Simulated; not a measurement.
`[F][GeH2][Br]` + `BCS` → `BC[S][GeH2][F]` + HBr  (ligand exchange at a Ge–Br bond)

Gas-phase electronic energies from the program, PBE0-D4/def2-TZVP geometries. CBS: MP2 limit from def2 TZ/QZ plus the TZ coupled-cluster correction, frozen cores. Functionals use def2-TZVPP. B3LYP here is the variant with VWN-RPA as its local correlation; programs differ in this. For Br, Ge outer-core shells are correlated without core-valence functions, which leaves a few kJ/mol of doubt a bond. Scalar relativity is left out up to krypton. Each species was taken in one conformer, which may not be the lowest.

| level | ΔE (kJ/mol) | difference from CCSD(T)/CBS |
| --- | --- | --- |
| PBE-D4 | 22.5 | -1.0 |
| r2SCAN-D4 | 25.5 | 2.0 |
| PBE0-D4 | 25.4 | 1.9 |
| B3LYP-D4 | 25.6 | 2.1 |
| ωB97X-V | 27.8 | 4.3 |
| B2PLYP | 28.6 | 5.1 |
| PBE0 | 28.7 | 5.2 |
| B3LYP | 31.1 | 7.6 |
| MP2/def2-TZVPP | 23.8 | 0.3 |
| SCS-MP2/def2-TZVPP | 26.5 | 3.0 |
| CCSD/def2-TZVPP | 27.0 | 3.5 |
| CCSD(T)/def2-TZVPP | 24.3 | 0.8 |
| HF/def2-QZVPP | 41.2 | 17.7 |
| MP2/def2-QZVPP | 23.6 | 0.1 |
| SCS-MP2/def2-QZVPP | 26.2 | 2.7 |
| CCSD/CBS(def2) | 26.1 | 2.6 |
| CCSD(T)/CBS | 23.5 | 0 |

Largest T1 diagnostic among the species: 0.012.

In def2-TZVPP, CCSD(T) changes the Hartree–Fock value by −16.2 kJ/mol (the triples alone add −2.6 kJ/mol) and MP2 changes it by −16.7 kJ/mol. The D4 term adds −5.5 kJ/mol with B3LYP and −3.3 kJ/mol with PBE0; it sums over pairs of atoms, weighted by their polarisabilities, and B3LYP, whose exchange is more repulsive, gets the larger term.

CCSD(T)/CBS has its own doubt, a few kJ/mol and more with outer-core shells, so smaller differences from it don't rank the levels.

Wall-clock times of runs on species here (2 to 11 atoms): PBE-D4/def2-TZVPP single point (4 runs), 0.55 to 3 s each on 2 to 4 threads; r2SCAN-D4/def2-TZVPP single point (4 runs), 1.1 to 6 s each on 2 to 4 threads; MP2/def2-QZVPP single point (3 runs), 12 to 29 s each on 2 to 4 threads; PBE0-D4/def2-TZVP vibrational analysis (3 runs), 3.5 to 77 s each on 2 threads. They ran on various AMD EPYC and Arm Neoverse processors (where recorded). Some hosts were shared, so the times are rough. The program was a development build.
